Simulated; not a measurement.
Reactions of F2H2N2W (`[NH]=[W](=[NH])([F])[F]`).

Calculated with an electronic-structure code (gas phase, PBE0-D4/def2-TZVP geometries, no zero-point term in ΔE). CCSD(T)/CBS is the MP2 limit (def2-TZVPP, def2-QZVPP) plus CCSD(T) − MP2 in def2-TZVPP, frozen cores. This one scheme is used for every species. DFT in def2-TZVPP. def2 core potentials past Kr. For W outer-core shells are correlated without core-valence functions, which leaves a few kJ/mol of doubt a bond. Each species was taken in one conformer, which may not be the lowest.

| reaction | ωB97M-V (kcal/mol) | ωB97X-V (kcal/mol) | CCSD(T)/CBS(def2) (kcal/mol) |
| --- | --- | --- | --- |
| `[NH]=[W](=[NH])([F])[F]` + `O[SiH2]C(F)Cl` → `[NH]=[W](=[NH])([OH])[F]` + `F[SiH2]C(F)Cl` | -1.5 | -1.4 | -2.8 |
| `[NH]=[W](=[NH])([F])[F]` + CH₄ → `[CH3][W](=[NH])(=[NH])[F]` + H–F | 32.1 | 33.4 | 28.4 |
| `[NH]=[W](=[NH])([F])[F]` + `NC[SiH](N)F` → `[NH]=[W](=[NH])([NH2])[F]` + `N[SiH](F)CF` | 16.7 | 17.1 | 15.7 |
| `[NH]=[W](=[NH])([F])[F]` + H₂O → `[NH]=[W](=[NH])([OH])[F]` + H–F | 6.7 | 7.0 | 5.3 |
| `[NH]=[W](=[NH])([F])[F]` + HCl → `[NH]=[W](=[NH])([F])[Cl]` + H–F | -0.2 | 0.7 | -3.7 |
| `[NH]=[W](=[NH])([F])[F]` + `C[Si]N` → `[CH3][W](=[NH])(=[NH])[F]` + `N[Si]F` | -13.5 | -11.9 | -15.1 |
| `[NH]=[W](=[NH])([F])[F]` + NH₃ → `[NH]=[W](=[NH])([NH2])[F]` + H–F | 11.9 | 12.7 | 8.9 |

Largest T1 diagnostic: 0.020, for `[NH]=[W](=[NH])([OH])[F]`.

Wall times of runs on species here (2 to 12 atoms): PBE0-D4/def2-TZVPP single point (16 runs), 0.15 to 3.5 s each; PBE0-D4/def2-TZVP vibrational analysis (15 runs), 0.8 s to 3.4 min each. They ran on 2 to 4 threads of various AMD EPYC, Arm Neoverse and Intel Xeon processors (where recorded). Some hosts were shared, so the times are rough. The program was a development build.
